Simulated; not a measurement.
**Two structures, one formula**

Two relaxed structures of C2H6BN, closed shell (PBE0-D4/def2-TZVP; forces vanish, vibrations not checked).

A:

B1  (-1.110, 0.811, -0.863)
C2  (-0.178, -0.193, -0.087)
C3  (0.318, -1.468, 0.445)
N4  (0.247, 0.993, 0.002)
H5  (-0.983, 0.911, -2.054)
H6  (-0.463, -1.927, 1.059)
H7  (1.232, -1.359, 1.034)
H8  (0.495, -2.157, -0.386)
H9  (1.057, 1.383, 0.473)
H10  (-2.118, 1.188, -0.331)
(Å)

B:

B1  (-0.841, 0.399, -1.336)
C2  (-0.135, 0.314, -0.139)
C3  (0.107, -1.118, 0.266)
N4  (0.315, 1.260, 0.796)
H5  (-1.507, 0.353, -2.302)
H6  (-0.350, -1.315, 1.241)
H7  (1.183, -1.323, 0.337)
H8  (-0.307, -1.832, -0.453)
H9  (1.248, 1.051, 1.131)
H10  (0.287, 2.210, 0.459)
(Å)

Program: an electronic-structure code. Basis: def2-TZVPP. Cores are frozen in the correlated methods. B3LYP uses VWN-RPA correlation.

Question: Which structure is lower at CCSD(T), and by how much? (An estimate is asked for; the value comes from the calculation.)

Answer: The calculation gives: A, by 23.91 kcal/mol (electronic energy, against the other). By their contacts, A is C₂H₆BN ([CH3][C]1[BH2][NH]1) and B is C₂H₆BN ([BH][C]([CH3])[NH2]).

All methods give the same order:

```csv
method,E(B) − E(A) (kcal/mol)
PBE-D4,24.04
r2SCAN-D4,23.62
PBE0-D4,24.14
B3LYP-D4,22.35
wB97M-V,24.24
HF,22.75
MP2,24.61
CCSD,23.43
CCSD(T),23.91
```

T1 diagnostic: at most 0.014.

Labels in which every atom is bracketed show which atoms are joined, not bond orders.

For scale, one of the runs: CCSD(T)/def2-TZVPP, 208 basis functions, launched by `dft run in.yaml --threads 2 --pin off --events-out ev --progress --plain --max-ram 4352MiB`. Hardware: 2 CPU threads of an Arm Neoverse V1, shared host. Wall time 84 s; peak host memory 2.9 GiB.
